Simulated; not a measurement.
Isolated molecules relaxed with PBE0-D4/def2-TZVP; ΔE leaves out vibrations. CCSD(T)/CBS adds triple-zeta CCSD(T) − MP2 to the extrapolated MP2 energy (def2 sets, frozen cores). Double bonds are as drawn, so ΔE can hold a change between cis and trans. Each species was taken in one conformer, which may not be the lowest.

`N[SiH2][SiH](O)S` + `C/N=C\N` → `C[SiH](O)S` + `N/C=N/[SiH2]N`  (formal exchange of groups at the Si–Si bond)

`N[SiH2][SiH](O)S`:

Cartesian coordinates in Å:
```
N 0.833 -0.323 1.719
Si -0.275 -1.174 0.694
Si -0.644 0.346 -1.050
O -1.111 1.800 -0.424
S 1.266 0.436 -2.027
H 1.719 -0.036 1.332
H 0.951 -0.625 2.674
H 0.181 -2.507 0.193
H -1.515 -1.395 1.486
H -1.697 0.014 -2.039
H -0.626 2.081 0.356
H 0.917 1.383 -2.915
```

`C/N=C\N`:

```xyz
10

C    -0.511   -1.107    0.650
N    -0.365   -0.788   -0.749
C     0.184    0.318   -1.034
N     0.695    1.248   -0.171
H    -1.010   -2.070    0.755
H     0.458   -1.177    1.164
H    -1.119   -0.364    1.191
H     0.315    0.578   -2.086
H     0.451    1.197    0.803
H     0.902    2.165   -0.523
```

`C[SiH](O)S`:

Z-matrix (Å, degrees):
```
C
Si 1 1.852
H 1 1.092 2 110.6
H 1 1.093 2 110.2 3 120.2
H 1 1.092 2 110.7 3 -120.3
O 2 1.646 1 105.8 3 -177.6
S 2 2.141 1 113.0 3 59.5
H 2 1.487 1 112.4 3 -55.4
H 6 0.959 2 116.8 1 -171.3
H 7 1.345 2 94.6 1 54.7
```

`N/C=N/[SiH2]N`:

Cartesian coordinates in Å:
```
N 0.665 -1.807 1.760
C -0.045 -0.921 1.027
N 0.286 -0.552 -0.140
Si -0.613 0.592 -1.060
N 0.232 2.016 -1.509
H 0.332 -2.132 2.647
H 1.466 -2.250 1.342
H -0.934 -0.552 1.564
H -1.807 1.024 -0.267
H -1.023 -0.058 -2.330
H 0.929 1.965 -2.235
H 0.511 2.676 -0.799
```

| species | CCSD(T)/CBS(def2) energy (Eh) |
| --- | --- |
| `N[SiH2][SiH](O)S` | -1110.12622 |
| `C/N=C\N` | -189.09797 |
| `C[SiH](O)S` | -803.78841 |
| `N/C=N/[SiH2]N` | -495.49545 |

Question: Work out ΔE.

Answer: ΔE = (-803.78841) + (-495.49545) − (-1110.12622) − (-189.09797) = -0.05967 Eh = -156.7 kJ/mol.

Largest T1 diagnostic among the species: 0.013.

From PBE to PBE0 (25 % exact exchange), in def2-TZVPP and without D4, ΔE moves by −8.4 kJ/mol. The D4 term adds +4.8 kJ/mol with B3LYP and +2.7 kJ/mol with PBE0; it sums over pairs of atoms, weighted by their polarisabilities, and B3LYP, whose exchange is more repulsive, gets the larger term.

B3LYP here is the variant with VWN-RPA as its local correlation; programs differ in this.

Wall-clock times of runs on species here (10 to 12 atoms): PBE0-D4/def2-TZVPP single point (4 runs), 2.7 to 4.1 s each on 2 to 4 threads; PBE0-D4/def2-TZVP relaxation (4 runs), 20 s to 1.8 min each on 2 to 4 threads; PBE0-D4/def2-TZVP vibrational analysis (2 runs), 95 s to 2.5 min each on 2 threads; CCSD(T)/def2-TZVPP single point (4 runs), 33 s to 3.8 min each on 2 to 4 threads. They ran on various Arm Neoverse and Intel Xeon processors. The hosts were shared, so the times are rough. The program was a development build.
